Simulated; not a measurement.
All-electron atom: Fm IV in [Rn] 5f11. Method: Dirac Kohn-Sham, OLYP, spin-unpolarised, spherical densities, point nucleus; open shells fill j = l - 1/2 first; computed with a radial shooting solver on a logarithmic mesh with Libxc functionals.

Unscreened Slater integrals over Kohn-Sham orbitals (cm^-1). Large and small components are both included. Empty in this configuration: 7s1/2.

\begin{tabular}{lr}
integral & value \\ \hline
F0(5f7/2,5f7/2) & 185850 \\
F2(5f7/2,5f7/2) & 91959 \\
F4(5f7/2,5f7/2) & 59984 \\
F6(5f7/2,5f7/2) & 44029 \\
F0(5f7/2,5f5/2) & 188510 \\
F2(5f7/2,5f5/2) & 93341 \\
F4(5f7/2,5f5/2) & 60926 \\
G2(5f7/2,5f5/2) & 93181 \\
G4(5f7/2,5f5/2) & 60841 \\
G6(5f7/2,5f5/2) & 44679 \\
F0(5f7/2,6p3/2) & 140540 \\
F2(5f7/2,6p3/2) & 59537 \\
G2(5f7/2,6p3/2) & 36343 \\
G4(5f7/2,6p3/2) & 27181 \\
F0(5f7/2,6p1/2) & 158380 \\
G4(5f7/2,6p1/2) & 38765 \\
F0(5f7/2,7s1/2) & 82354 \\
G3(5f7/2,7s1/2) & 4962.2 \\
F0(5f5/2,5f5/2) & 191280 \\
F2(5f5/2,5f5/2) & 94864 \\
F4(5f5/2,5f5/2) & 61983 \\
F0(5f5/2,6p3/2) & 141550 \\
F2(5f5/2,6p3/2) & 58842 \\
G2(5f5/2,6p3/2) & 34554 \\
G4(5f5/2,6p3/2) & 26053 \\
F0(5f5/2,6p1/2) & 159860 \\
G2(5f5/2,6p1/2) & 51723 \\
F0(5f5/2,7s1/2) & 82579 \\
G3(5f5/2,7s1/2) & 4694.7 \\
F0(6p3/2,6p3/2) & 122360 \\
F2(6p3/2,6p3/2) & 67060 \\
F0(6p3/2,6p1/2) & 131570 \\
G2(6p3/2,6p1/2) & 65853 \\
F0(6p3/2,7s1/2) & 78561 \\
G1(6p3/2,7s1/2) & 10909 \\
F0(6p1/2,6p1/2) & 144360 \\
F0(6p1/2,7s1/2) & 80329 \\
G1(6p1/2,7s1/2) & 5796.2 \\
F0(7s1/2,7s1/2) & 65824 \\
\end{tabular}

Cost: the calculation behind this took 0.33 s on one thread (processor not recorded).
